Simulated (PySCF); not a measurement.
A species of formula C3H11NOSi has this rotational fingerprint, computed with PySCF 2.14.0, PBE0-D3(BJ)/def2-SVP geometry optimisation, gas phase:

```
Rotational constants : A = 3617, B = 2325, C = 1573 MHz
Dipole components    : |μa| = 1.04 D, |μb| = 1.16 D, |μc| = 1.34 D
Inertial defect      : -35.72 u·Å²
κ                    : -0.26
```

Task: Which candidate fits, each taken in the one conformer that was computed?
A. `[CH3:1][N:2]([CH3:3])[Si@H:4]([CH3:5])[OH:6]` with C1–N2–Si4–C5 -20°, N2–Si4–O6–H 51°
B. `[CH3:1][O:2][SiH2:3][N:4]([CH3:5])[CH3:6]` with C1–O2–Si3–N4 -176°, O2–Si3–N4–C5 -84°
C. `[CH3:1][CH:2]([CH3:3])[O:4][SiH2:5][NH2:6]` with C1–C2–O4–Si5 -97°, C2–O4–Si5–N6 -138°, O4–Si5–N6–H -84° and 60°

Result: A. It is CN(C)[Si@H](C)O, an asymmetric top, point group C1. The candidates at the same level (rigid rotor, commonest isotopes):

| SMILES | A (MHz) | B (MHz) | C (MHz) | μa (D) | μb (D) | μc (D) | Δ (u·Å²) | point group | rotor |
| --- | --- | --- | --- | --- | --- | --- | --- | --- | --- |
| CC(C)O[SiH2]N | 5874 | 1435 | 1234 | 0.14 | 0.93 | 0.01 | -28.73 | C1 | near-prolate asymmetric top |
| CO[SiH2]N(C)C | 5722 | 1486 | 1393 | 0.07 | 0.07 | 0.05 | -65.61 | near Cs | near-prolate asymmetric top |
| CN(C)[Si@H](C)O | 3617 | 2325 | 1573 | 1.04 | 1.16 | 1.34 | -35.72 | C1 | asymmetric top |

`CO[SiH2]N(C)C` has A 58 % too high; `CC(C)O[SiH2]N` has A 62 % too high. No structure here is proved a minimum.

Run times: 3 timed runs behind this (PBE0-D3(BJ)/def2-SVP geometry optimisation; inputs of 17 atoms) took 90 s to 5.9 min of wall time each, on one thread of Arm Neoverse N1 (where recorded). Some hosts were shared with other jobs, which can slow a run.
